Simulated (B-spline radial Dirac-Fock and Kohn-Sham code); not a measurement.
## Subshell photoionisation cross sections of Bk⁴⁺ against photon energy

System: the Bk⁴⁺ ion in the configuration 1s2 2s2 2p6 3s2 3p6 3d10 4s2 4p6 4d10 4f14 5s2 5p6 5d10 5f7 6s2 6p6.

Input of the calculation (task.json; shells as n, l, electrons):

```json
{"items": [{
  "Z": 97,
  "q": 4,
  "cfg": [[1, 0, 2], [2, 0, 2], [2, 1, 6], [3, 0, 2], [3, 1, 6], [3, 2, 10], [4, 0, 2], [4, 1, 6], [4, 2, 10], [4, 3, 14], [5, 0, 2], [5, 1, 6], [5, 2, 10], [5, 3, 7], [6, 0, 2], [6, 1, 6]],
  "A": 247,
  "rrms": 5.8153,
  "do": ["binding", "quiet", "photo", "scan"],
  "hv": [21.22, 60, 200, 259.0, 400, 800, 1486.9, 2480.0, 3490.0, 3680.0, 6000, 11100.0, 23500.0, 30000, 41400.0, 189000.0]
}]}
```

Command: `python xray_run.py task.json out`

These are calculated numbers from an atomic code on a B-spline grid; the model is the independent-particle Dirac-Slater model, thresholds from Dirac-Fock. Values are in kb; a dash marks an energy below the computed threshold. Values for outer subshells far above threshold carry numerical ripple of a few per cent.

```csv
hν (eV),3s,3p1/2,4d3/2,5f5/2,6p3/2
60,–,–,–,5970,–
200,–,–,–,85.9,102
259,–,–,–,26.2,70.9
400,–,–,–,100,41.8
800,–,–,–,66.1,16.9
1486.9,–,–,167,19.3,6.80
2480,–,–,81.5,5.04,2.93
3490,–,–,42.5,1.82,1.65
3680,–,–,38.1,1.54,1.49
6000,–,–,12.2,0.296,0.573
11100,4.63,6.95,2.32,0.0300,0.158
23500,1.24,1.61,0.228,0.00137,0.0265
30000,0.765,0.927,0.101,0.000482,0.0140
41400,0.397,0.433,0.0335,0.000118,0.00591
189000,0.0126,0.00811,0.000145,1.47e-07,6.97e-05
```

At 189000 eV the multipoles beyond E1 give 25.2 % of 3s, 44.6 % of 3p1/2, 70.0 % of 4d3/2, 86.0 % of 5f5/2, 49.6 % of 6p3/2.
